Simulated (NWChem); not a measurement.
|  | SMILES | formula | geometry optimised at |
|---|---|---|---|
| A | C=C(F)[SiH2]F | C2H4F2Si | PBE-D3(BJ)/def2-SVP |
| B | [F][Al]([SiH3])[Cl] | AlSiH3ClF | PBE0/def2-SVP |
| C | C[Si]F | CH3FSi, singlet | PBE0/def2-SVP |
| D | [CH3][Al]([F])[SH] | CH4AlFS | PBE0/def2-SVP |

Rank by static isotropic polarisability, lowest first, as NWChem gives it at PBE/6-31+G*. Flexible species stand in one conformer each, which need not be the lowest.

C (44.3 bohr³), A (50.3 bohr³), D (55.9 bohr³), B (65.7 bohr³)
